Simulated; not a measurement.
Reactions of `CC(C)(C)C(N)=O`.

Computed with an electronic-structure code on PBE0-D4/def2-TZVP structures; ΔE is electronic, products minus reactants. CCSD(T)/CBS is the MP2 limit (def2-TZVPP, def2-QZVPP) plus CCSD(T) − MP2 in def2-TZVPP, frozen cores. This one scheme is used for every species. def2 core potentials past Kr. For Na, Sn, W outer-core shells are correlated without core-valence functions, which leaves a few kJ/mol of doubt a bond. Each species was taken in one conformer, which may not be the lowest. Close contacts that the SMILES don't draw, and that count in the energies: O···B 1.66 Å in `BC(O)O`; O···B 1.65 Å in `BC(O)OC`.

```json
{"reaction": "`CC(C)(C)C(N)=O` + CH₃SH → `CSC(C)(C)C` + `NC=O`", "CCSD/CBS(def2) (eV)": "0.20", "CCSD(T)/CBS(def2) (eV)": "0.17"}
{"reaction": "`CC(C)(C)C(N)=O` + H₂ → `NC=O` + `CC(C)C`", "CCSD/CBS(def2) (eV)": "-0.41", "CCSD(T)/CBS(def2) (eV)": "-0.34"}
{"reaction": "`CC(C)(C)C(N)=O` + `[NH2][W](=[O])([OH])=[S]` → `C[O][W]([NH2])(=[O])=[S]` + `CC(C)C(N)=O`", "CCSD/CBS(def2) (eV)": "0.46", "CCSD(T)/CBS(def2) (eV)": "0.47"}
{"reaction": "`CC(C)(C)C(N)=O` + `O=CO` → `CC(C)(C)OC=O` + `NC=O`", "CCSD/CBS(def2) (eV)": "0.42", "CCSD(T)/CBS(def2) (eV)": "0.42"}
{"reaction": "`CC(C)(C)C(N)=O` + H₂S → `NC(=O)S` + `CC(C)C`", "CCSD/CBS(def2) (eV)": "0.15", "CCSD(T)/CBS(def2) (eV)": "0.15"}
{"reaction": "`CC(C)(C)C(N)=O` + `BC(O)O` → `BC(O)OC` + `CC(C)C(N)=O`", "CCSD/CBS(def2) (eV)": "0.42", "CCSD(T)/CBS(def2) (eV)": "0.44"}
{"reaction": "`CC(C)(C)C(N)=O` + `C[O][SnH2][SH]` → `C[O][SnH2][S]C` + `CC(C)C(N)=O`", "CCSD/CBS(def2) (eV)": "0.17", "CCSD(T)/CBS(def2) (eV)": "0.17"}
{"reaction": "`CC(C)(C)C(N)=O` + `[Na][SH]` → `C[S][Na]` + `CC(C)C(N)=O`", "CCSD/CBS(def2) (eV)": "0.44", "CCSD(T)/CBS(def2) (eV)": "0.46"}
```

Largest T1 diagnostic: 0.022, for `[NH2][W](=[O])([OH])=[S]`.

Wall-clock times of runs on species here (2 to 18 atoms): PBE0-D4/def2-TZVPP single point (19 runs), 0.05 to 5.5 s each on 2 to 4 threads, plus one NVIDIA H100 GPU for 6 of the runs; PBE0-D4/def2-TZVP vibrational analysis (14 runs), 0.15 s to 2.4 min each on 2 to 4 threads, plus one NVIDIA H100 GPU for 2 of the runs. They ran on various AMD EPYC, Arm Neoverse and Intel Xeon processors (where recorded). Some hosts and some GPUs were shared, so the times are rough. The program was a development build.
